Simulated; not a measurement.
Consider the formal exchange of groups at a B–C bond: `C=C(C)BC` + `CCCC(=O)O` → `BC(=C)C` + `CCCCC(=O)O`.

Calculated with an electronic-structure code (gas phase, PBE0-D4/def2-TZVP geometries, no zero-point term in ΔE). CCSD(T)/CBS adds triple-zeta CCSD(T) − MP2 to the extrapolated MP2 energy (def2 sets, frozen cores). Functionals use def2-TZVPP. B3LYP here is the variant with VWN-RPA as its local correlation; programs differ in this. Each species was taken in one conformer, which may not be the lowest.

```json
{"level": "B3LYP-D4", "ΔE (eV)": "0.52"}
{"level": "PBE", "ΔE (eV)": "0.54"}
{"level": "r2SCAN", "ΔE (eV)": "0.55"}
{"level": "HF/def2-TZVPP", "ΔE (eV)": "0.43"}
{"level": "HF/def2-QZVPP", "ΔE (eV)": "0.43"}
{"level": "MP2/def2-QZVPP", "ΔE (eV)": "0.50"}
{"level": "SCS-MP2/def2-QZVPP", "ΔE (eV)": "0.47"}
{"level": "MP2/CBS(def2)", "ΔE (eV)": "0.51"}
```

Problem. What does CCSD(T)/CBS give? (An estimate is asked.)

Solution. The calculation gave: +0.49 eV. The listed levels differ from it by 0.03, 0.05, 0.06, -0.06, -0.06, 0.01, -0.02, 0.02 eV.

Largest T1 diagnostic among the species: 0.013.

In def2-TZVPP, CCSD(T) changes the Hartree–Fock value by +0.05 eV (the triples alone add +0.01 eV) and MP2 changes it by +0.07 eV.

CCSD(T)/CBS has its own doubt, a few kJ/mol and more with outer-core shells, so smaller differences from it don't rank the levels.

Wall times of runs on species here (11 to 17 atoms): PBE0-D4/def2-TZVPP single point (4 runs), 2.4 to 8 s each on 2 to 4 threads, plus one NVIDIA H100 GPU for 2 of the runs; PBE0-D4/def2-TZVP vibrational analysis, 2 min on 2 threads. They ran on AMD EPYC 7R13 or Arm Neoverse V2. The hosts and some GPUs were shared, and the program was a development build.
